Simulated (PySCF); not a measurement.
Here is a job for PySCF.
```python
from pyscf import gto, scf, dft
from pyscf.geomopt import geometric_solver
from pyscf.hessian import thermo

mol = gto.Mole()
mol.atom = '''
    F    -0.000000   -0.000000   -0.093252
    H     0.000000    0.000000    0.839265
'''
mol.basis = 'def2-svp'
mol.charge = 0
mol.spin = 0
mol.verbose = 3
mol.build()

def method(m):
    mf = dft.RKS(m)
    mf.xc = 'pbe'
    return mf

conv, mol_eq = geometric_solver.kernel(method(mol), maxsteps=100, convergence_set='GAU_TIGHT')
print('optimisation converged:', conv)
print(mol_eq.tostring(format='xyz'))
mf = method(mol_eq)
mf.kernel()
hess = mf.Hessian().kernel()
freq = thermo.harmonic_analysis(mf.mol, hess)
print('frequencies / cm-1', freq['freq_wavenumber'].round(1))
th = thermo.thermo(mf, freq['freq_au'], 298.15, 101325)
thermo.dump_thermo(mf.mol, th)
```

Problem. What does this run give for the HOMO-LUMO gap, number of basis functions, nuclear repulsion energy, Mulliken (on the basis functions themselves) charges in atom order, dipole moment, HOMO energy?

Solution. 
```yaml
HOMO-LUMO gap: 9.06 eV
number_of_basis_functions: 19
nuclear_repulsion_energy: 5.1081 Eh
Mulliken (on the basis functions themselves) charges in atom order: F1 -0.22, H2 0.22
dipole_moment: 1.81 D
HOMO energy: -8.39 eV
```
